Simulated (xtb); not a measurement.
H$_{3}$Cl$_{2}$HfOSi, charge +1, quintet, at the geometry of the source list (GFN-xTB shapes and energies of metal compounds can be far from the true ones) (the quintet is an excited high-spin state: formally this cation is Hf(IV), d⁰, with a closed-shell singlet ground state).

Input for xtb:
```
$ xtb mol.xyz --gfn 2 --chrg 1 --uhf 4 --json

# file mol.xyz
8

Hf     0.95880000     0.02130000     1.49190000
Cl     0.32810000    -0.74760000     3.48090000
Cl     1.31160000     2.18530000     1.86010000
O     -0.33520000    -0.11840000     0.17100000
Si    -0.55710000    -0.29870000    -1.49290000
H     -0.08010000     0.97970000    -2.05070000
H     -1.97430000    -0.58950000    -1.66540000
H      0.34820000    -1.43220000    -1.79480000
```

Question: What does this run give for the total energy, partial charges in atom order?

Answer: 
```yaml
total_energy: -17.408734 Ha
partial_charges_in_atom_order: Hf1 0.18, Cl2 0.19, Cl3 0.16, O4 -0.38, Si5 0.55, H6 0.09, H7 0.10, H8 0.10
```
